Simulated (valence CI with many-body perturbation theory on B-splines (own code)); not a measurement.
Values are calculated unless marked as measured or tabulated.
# Hs XLIII: magnetic and hyperfine properties of the levels

Level of theory: configuration interaction combined with many-body perturbation theory (CI+MBPT): six valence electrons over a frozen Dirac-Fock core [Kr] 4d10 4f14, radial functions for each j: 9 s, 9 p, 8 d, 6 f, 3 g, 1 h, with the one-electron correlation potential Σ1, the two-electron term Σ2, the three-electron term Σ3, Breit, model QED; selected CI, second order for the rest, scaled by the run's own slope (own B-spline code, finite nucleus).

No measured spectrum was set against this ion. As an estimate, large intervals hold to a few tenths of a per cent, small ones and those within an open d or f shell to about a per cent. The list stops below the first excitations out of the core. The start configuration was taken from a lighter ion of the sequence.

A/g_I is the dipole constant over the nuclear g factor μ/I (μ in nuclear magnetons, uniformly magnetised nucleus), B/Q the quadrupole constant per barn. Both hold the static response of the core; the bare values leave it out. Large factors of s and p1/2 electrons are usually good to 5 to 10 %; those of open d and f shells near neutrality can be off by tens of per cent, and small factors of p3/2, d and f electrons come from cancelling terms and can be off by a factor of two or in sign, in half-filled shells by more. B is blank for J = 1/2, where it vanishes, and for nearly pure S terms. Energies count from the lowest level. Levels with J = 0 are left out.

Levels are named by their leading jj configuration (3d3/2^4 stands for four electrons in 3d with j = 3/2), which in mixed levels can hold well under half, so a name can repeat and another be missing.

```csv
Level,E (cm⁻¹),g,A/g_I (MHz),A/g_I bare,B/Q (MHz/b),B/Q bare
(5s^2 5p1/2^2 5p3/2^2) J=2,0,1.335,64600,59700,11000,10600
(5s^2 5p1/2^2 5p3/2 5d3/2) J=2,1247400,1.048,50400,46900,-2700,-2710
(5s^2 5p1/2^2 5p3/2 5d3/2) J=1,1272100,1.105,46000,42500,-73700,-69900
(5s^2 5p1/2^2 5p3/2 5d3/2) J=3,1274300,1.088,49000,45500,177000,168000
(5s^2 5p1/2^2 5p3/2 5d5/2) J=4,1539200,1.253,30200,28000,176000,166000
(5s^2 5p1/2^2 5p3/2 5d5/2) J=2,1568800,1.235,19900,18700,-106000,-102000
(5s^2 5p1/2^2 5p3/2 5d5/2) J=3,1635100,1.213,26500,24800,-8470,-9290
(5s^2 5p1/2 5p3/2^3) J=1,1648100,1.498,-359000,-350000,-81100,-77600
(5s^2 5p1/2^2 5p3/2 5d5/2) J=1,1659600,1.060,-32800,-30000,21800,20300
(5s^2 5p1/2 5p3/2^3) J=2,1675200,1.157,489000,470000,-173000,-166000
(5s 5p1/2^2 5p3/2^3) J=2,2502200,1.491,1110000,1070000,-160000,-153000
(5s^2 5p1/2^2 5d3/2^2) J=2,2515400,0.772,34700,32900,656,504
(5s 5p1/2^2 5p3/2^3) J=1,2583800,1.174,-956000,-927000,-63600,-60700
```

Run time: the calculation behind this took 7.2 min (wall time) on one thread of Intel Xeon at 2.3 GHz. The host was shared with other jobs.
